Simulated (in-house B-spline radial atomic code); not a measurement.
Successive ionisation energies of actinium; each step leads to the configuration of the next row (after the last: [Ar] 3d2). NIST's values go from ground level to ground level; the uncertainty of those that are theory runs from under 0.1 % in few-electron ions to several per cent in heavy many-electron ones. Computed with a radial B-spline atomic code at the basis-set limit: non-relativistic Hartree-Fock, average of the configuration, point nuclei.

This level leaves out relativity, spin-orbit splitting included, which matters for heavy ions.

```tsv
ion	configuration	ionisation energy (eV)	tabulated value (eV)	tabulated kind	computed minus tabulated (eV)	highest orbital	largest mean radius (bohr)
Ac56+	[Ar] 3d10 4s2 4p3	3414.4	3479	tabulated theory	-65	4p	0.33535
Ac57+	[Ar] 3d10 4s2 4p2	3484.5	3811	tabulated theory	-326	4p	0.33421
Ac58+	[Ar] 3d10 4s2 4p1	3555.1	3893	tabulated theory	-338	4p	0.33309
Ac59+	[Ar] 3d10 4s2	3724.6	4093	tabulated theory	-368	4s	0.33198
Ac60+	[Ar] 3d10 4s1	3797.8	4175	semi-empirical	-377	4s	0.33061
Ac61+	[Ar] 3d10	6798.3	6767	tabulated theory	31	3d	0.17283
Ac62+	[Ar] 3d9	6960.2	6923	tabulated theory	37	3d	0.17212
Ac63+	[Ar] 3d8	7123.7	7088	tabulated theory	36	3d	0.17142
Ac64+	[Ar] 3d7	7288.6	7265	tabulated theory	24	3d	0.17071
Ac65+	[Ar] 3d6	7454.9	7430	tabulated theory	25	3d	0.17002
Ac66+	[Ar] 3d5	7622.8	7600	tabulated theory	23	3d	0.16932
Ac67+	[Ar] 3d4	7792.1	7950	tabulated theory	-158	3d	0.16863
Ac68+	[Ar] 3d3	7962.9	8120	tabulated theory	-157	3d	0.16795
```

**Question.** Where is the largest jump?

**Answer.** From Ac60+ to Ac61+, by a factor of 1.79 (3797.8 to 6798.3 eV); the highest orbital goes from 4s to 3d.

Run times: 14 timed runs behind this took 0.03 to 0.11 s of wall time each (median 0.05 s), on one thread (processor not recorded).
